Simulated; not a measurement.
# A basis-limit estimate, worked out

An elementary step of CH6AlNOS, closed shell (CH₆AlNOS ([CH3][NH][Al]([OH])[SH]) → AlHSO ([OH][Al][S]) + CH₅N ([CH3][NH2]) (still joined by a long Al–N bond); Al–N, S–H broken or loosened, N–H formed or tightened). “Start” and “end” are the PBE0-D4/def2-TZVP structures reached by relaxing down either side of its saddle point, with the molecules still in contact.

Computed with an electronic-structure code (basis: def2-TZVPP and def2-QZVPP); correlated methods freeze the cores.

Energies in eV:

| quantity | end | start |
| --- | --- | --- |
| Hartree–Fock, triple zeta (X = 3) | -22050.55398 | -22051.02542 |
| Hartree–Fock, quadruple zeta (X = 4) | -22051.28008 | -22051.76278 |
| MP2 correlation, X = 3 | -24.07297 | -24.00245 |
| MP2 correlation, X = 4 | -25.95478 | -25.86261 |
| CCSD(T) correlation, X = 3 | -26.17110 | -26.11539 |

Question: Work out the step energy at the basis limit: extrapolate Hartree–Fock as E(X) = E∞ + A exp(−7.88 √X) and the MP2 correlation as E(X) = E∞ + B X^−2.97 (the exponents that Neese and Valeev fitted for def2-TZVPP and QZVPP), then add CCSD(T) − MP2 in triple zeta.

Answer: Each step is linear, so take the differences first (end − start): Hartree–Fock 0.47144 (X = 3) and 0.48270 (X = 4); MP2 correlation -0.07052 and -0.09217; CCSD(T) correlation -0.05571.
Two points give E∞ = E(4) + w [E(4) − E(3)], with w = 1/(exp(7.88 (2 − √3)) − 1) = 0.1377 for Hartree–Fock and w = 1/((4/3)^2.97 − 1) = 0.7407 for the correlation.
Hartree–Fock: 0.48270 + 0.1377 × 0.01126 = 0.4843 eV.
MP2 correlation: -0.09217 + 0.7407 × (-0.02165) = -0.1082 eV.
CCSD(T) − MP2: -0.05571 − (-0.07052) = 0.0148 eV.
Sum: 0.4843 + (-0.1082) + 0.0148 = 0.3909 eV, or 9.01 kcal/mol. Plain CCSD(T) in triple zeta gives 0.4157 eV, so the larger basis shifts the result by -0.0248 eV.

T1 diagnostic: at most 0.014.

Labels in which every atom is bracketed show which atoms are joined, not bond orders.

For scale, one of the runs: CCSD(T)/def2-TZVPP, 261 basis functions, launched by `dft run in.yaml --threads 8 --pin off --events-out ev --progress --plain --max-ram 19148MiB`. Time: 89 s of wall clock on 8 CPU threads of an Arm Neoverse V1; the host was shared. Peak host memory: 6 GiB.
